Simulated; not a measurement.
Polarisability of neutral berkelium, [Rn] 5f9 7s2, at imaginary frequency. Calculated with a radial shooting solver on a logarithmic mesh with Libxc functionals: scalar-relativistic Kohn-Sham, PBE, spin-polarised, spherical densities, finite nucleus; open shells are filled with parallel spins first (spin-orbit coupling, left out, can overturn this in heavy ions); Fermi nuclear charge, rms radius 5.82 fm (estimated from 0.836 A^(1/3) + 0.57 fm). Response by self-consistent Sternheimer equations with the Hartree and adiabatic LDA kernel, the relativistic mass of each level held fixed and spin-orbit coupling left out.

w (hartree)  alpha1(iw) (bohr^3)
0.00266                    132.9
0.0143                     131.4
0.0360                     123.9
0.0697                     105.1
0.118                      77.32
0.186                      50.68
0.280                      31.54
0.413                      19.72
0.605                      12.67
0.892                      8.247
1.35                       5.196
2.12                       2.994
3.59                       1.475
6.94                      0.5500
17.5                      0.1210

Static values: alpha1 = 133.0 bohr^3 (19.70 angstrom^3; uncoupled 251.3). C6 = 1988, triple-dipole C9 = 185900 atomic units. One-pole (London) frequency 4 C6 / (3 alpha1^2) = 0.150 hartree, against 0.073 for minus the highest occupied eigenvalue. Recommended static value: 125 bohr^3 (Schwerdtfeger and Nagle, 2023 table).

The calculation behind this took 3.9 s of wall time on one thread (processor not recorded).
